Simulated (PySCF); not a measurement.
PySCF 2.14 calculation with GFN2-xTB structure and NMR shieldings at PBE0/pcSseg-1/GIAO; averaged over atoms made equivalent by symmetry, fast rotation or ring inversion, non-relativistic, isolated molecule, a single conformation.

Chemical shifts δ = σref − σ; TMS for ¹H (31.72 ppm), ¹³C (186.93 ppm), all at this level. Shifts are as computed. Against solution values, carbons near 30 ppm lie about +3 ppm off and those near 130 ppm about +5 ppm. Of 1211 compounds with measured shifts, 218 miss one by over three times the rms of a fit or turn the order of signals round; such compounds aren't used in these exercises. OH and NH positions are gas-phase values without hydrogen bonding to other molecules.

Problem. Order these molecules by the shift of their most deshielded carbon-bound hydrogen, lowest δ first.
A. COC(=O)O[C@H]([SiH3])[SiH2]C
B. CNc1cccnc1
C. C#C[C@@H]1COC[C@@H](F)[SiH2]1

Solution. C (4.80 ppm, hydrogen on an sp3 CH2 bonded to O), A (5.24 ppm, hydrogen on an sp3 CH bonded to O and 2 Si), B (8.26 ppm, hydrogen on an aromatic CH next to a ring nitrogen).

Problem. Order these molecules by the shift of their most shielded carbon, lowest δ first.
A. C#C[C@@H]1COC[C@@H](F)[SiH2]1
B. COC(=O)O[C@H]([SiH3])[SiH2]C
C. C/C(F)=C\[SiH2]F
D. CNc1cccnc1

Solution. B (-8.8 ppm, methyl carbon bonded to Si), A (12.8 ppm, propargylic sp3 CH bonded to Si), C (21.7 ppm, allylic methyl carbon), D (31.2 ppm, methyl carbon bonded to N).

Problem. How many ¹³C and ¹H signals does each give (equivalence by symmetry and fast rotation, but not about amide C–N or C=N bonds)? `CNc1cccnc1`, `C#C[C@@H]1COC[C@@H](F)[SiH2]1`, `C/C(F)=C\[SiH2]F`, `COC(=O)O[C@H]([SiH3])[SiH2]C`

Solution. CNc1cccnc1: 6 C, 6 H; C#C[C@@H]1COC[C@@H](F)[SiH2]1: 6 C, 9 H; C/C(F)=C\[SiH2]F: 3 C, 3 H; COC(=O)O[C@H]([SiH3])[SiH2]C: 4 C, 6 H.

Run times: 4 timed runs behind this (PBE0/pcSseg-1 NMR shielding; inputs of 12 to 21 atoms) took 12 to 71 s of wall time each, on one thread of Arm Neoverse V1 or Intel Xeon Platinum 8488C (where recorded). Some hosts were shared, so the times are rough.
